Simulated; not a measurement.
Harmonic frequencies (cm⁻¹) at PBE0-D4/def2-TZVP from the program: 220, 299, 345, 512, 553, 660, 1005, 1066, 1112, 1236, 1296, 1358, 1414, 1471, 3028, 3810, 3858, 3862.

Each molecule was computed in one conformer, which needn't be the lowest.

Question: Which molecule is it?
A. `S[SiH]1CC1`
B. `BPB(F)Cl`
C. `C#CO[SiH2]F`
D. `OC(O)O`

Answer: D.

Wall-clock times of runs on species here: PBE0-D4/def2-TZVP vibrational analysis (4 runs), 61 s to 4.3 min each. They ran on 2 threads of various Arm Neoverse and Intel Xeon processors. Shared hosts; development build.
